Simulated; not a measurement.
Cm2+, 94 electrons, occupied as [Rn] 5f8 (the NIST ground configuration). Calculated with a radial shooting solver on a logarithmic mesh with Libxc functionals: scalar-relativistic Kohn-Sham, exchange-only LDA, spin-unpolarised, spherical densities, point nucleus.

Radial electron density D(r) = 4 pi r^2 rho(r):

| r (bohr) | D(r) (e/bohr) |
|---|---|
| 0.001342 | 39.87 |
| 0.001848 | 56.92 |
| 0.002524 | 77.69 |
| 0.003476 | 101.6 |
| 0.004749 | 123.6 |
| 0.006488 | 138.1 |
| 0.008935 | 139.5 |
| 0.01221 | 129.4 |
| 0.01681 | 122.9 |
| 0.02297 | 140.7 |
| 0.03163 | 178.1 |
| 0.04321 | 189.3 |
| 0.05903 | 160.5 |
| 0.08129 | 158.3 |
| 0.111 | 185.4 |
| 0.1529 | 144.8 |
| 0.2089 | 118.1 |
| 0.2877 | 134.6 |
| 0.3931 | 80.92 |
| 0.537 | 46.74 |
| 0.7395 | 39.82 |
| 1.01 | 23.12 |
| 1.391 | 13.25 |
| 1.901 | 6.346 |
| 2.618 | 1.629 |
| 3.576 | 0.2133 |
| 4.885 | 0.01416 |
| 6.728 | 0.0004307 |

D(r) has 4 maxima, at r = 0.00786, 0.0399, 0.112, 0.272 bohr, and minima at 0.0162, 0.0704, 0.196 bohr, inside which lie 1.83, 10.80, 30.20 electrons.

Cost: the calculation behind this took 0.2 s (wall time) on one thread (processor not recorded).
